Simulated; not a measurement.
The numbers below are computed, except where a source is named.
Species: Fr4+. Configuration: [Hg] 6p3.

Code: a radial shooting solver on a logarithmic mesh with Libxc functionals. Model: scalar-relativistic Kohn-Sham, PBEsol, spin-polarised, spherical densities, finite nucleus; open shells are filled with parallel spins first (spin-orbit coupling, left out, can overturn this in heavy ions); Fermi nuclear charge, rms radius 5.6951 fm.

Energy parts (eV):
| part | energy |
|---|---|
| total | -659566.92 |
| kinetic | 758622.80 |
| electron-nucleus | -1652963.16 |
| Hartree | 246212.63 |
| exchange-correlation | -11439.19 |

Orbitals (lengths in bohr, moments of r in powers of bohr):
[
 {"orbital": "1s up", "occ.": "1", "eigenvalue (eV)": "-101316.6", "<r^2>": "0.0003058"},
 {"orbital": "1s down", "occ.": "1", "eigenvalue (eV)": "-101316.5", "<r^2>": "0.0003058"},
 {"orbital": "2s up", "occ.": "1", "eigenvalue (eV)": "-18570.79", "<r^2>": "0.004602"},
 {"orbital": "2s down", "occ.": "1", "eigenvalue (eV)": "-18570.74", "<r^2>": "0.004602"},
 {"orbital": "2p up", "occ.": "3", "eigenvalue (eV)": "-15714.66", "<r^2>": "0.004006"},
 {"orbital": "2p down", "occ.": "3", "eigenvalue (eV)": "-15714.59", "<r^2>": "0.004006"},
 {"orbital": "3s up", "occ.": "1", "eigenvalue (eV)": "-4611.741", "<r^2>": "0.02950"},
 {"orbital": "3s down", "occ.": "1", "eigenvalue (eV)": "-4611.678", "<r^2>": "0.02950"},
 {"orbital": "3p up", "occ.": "3", "eigenvalue (eV)": "-3806.357", "<r^2>": "0.03104"},
 {"orbital": "3p down", "occ.": "3", "eigenvalue (eV)": "-3806.287", "<r^2>": "0.03104"},
 {"orbital": "3d up", "occ.": "5", "eigenvalue (eV)": "-3044.657", "<r^2>": "0.02576"},
 {"orbital": "3d down", "occ.": "5", "eigenvalue (eV)": "-3044.593", "<r^2>": "0.02576"},
 {"orbital": "4s up", "occ.": "1", "eigenvalue (eV)": "-1146.232", "<r^2>": "0.1384"},
 {"orbital": "4s down", "occ.": "1", "eigenvalue (eV)": "-1146.131", "<r^2>": "0.1384"},
 {"orbital": "4p up", "occ.": "3", "eigenvalue (eV)": "-882.4563", "<r^2>": "0.1598"},
 {"orbital": "4p down", "occ.": "3", "eigenvalue (eV)": "-882.3485", "<r^2>": "0.1598"},
 {"orbital": "4d up", "occ.": "5", "eigenvalue (eV)": "-596.0488", "<r^2>": "0.1765"},
 {"orbital": "4d down", "occ.": "5", "eigenvalue (eV)": "-595.9293", "<r^2>": "0.1765"},
 {"orbital": "4f up", "occ.": "7", "eigenvalue (eV)": "-285.0721", "<r^2>": "0.1863"},
 {"orbital": "4f down", "occ.": "7", "eigenvalue (eV)": "-284.9428", "<r^2>": "0.1862"},
 {"orbital": "5s up", "occ.": "1", "eigenvalue (eV)": "-262.1200", "<r^2>": "0.6280"},
 {"orbital": "5s down", "occ.": "1", "eigenvalue (eV)": "-261.8469", "<r^2>": "0.6278"},
 {"orbital": "5p up", "occ.": "3", "eigenvalue (eV)": "-184.0046", "<r^2>": "0.8054"},
 {"orbital": "5p down", "occ.": "3", "eigenvalue (eV)": "-183.7194", "<r^2>": "0.8033"},
 {"orbital": "5d up", "occ.": "5", "eigenvalue (eV)": "-97.9145", "<r^2>": "1.208"},
 {"orbital": "5d down", "occ.": "5", "eigenvalue (eV)": "-97.3549", "<r^2>": "1.189"},
 {"orbital": "6s up", "occ.": "1", "eigenvalue (eV)": "-67.0506", "<r^2>": "3.155"},
 {"orbital": "6s down", "occ.": "1", "eigenvalue (eV)": "-64.5709", "<r^2>": "3.106"},
 {"orbital": "6p up", "occ.": "3", "eigenvalue (eV)": "-48.5584", "<r^2>": "4.457"},
 {"orbital": "6p down", "occ.": "0", "eigenvalue (eV)": "-45.6943", "<r^2>": "4.489"}
]

The highest occupied level is 6p up at -48.558 eV. The density falls to 0.001 e/bohr^3 at r = 3.55 bohr.

The run behind this took 0.31 s of wall time on one thread (processor not recorded).
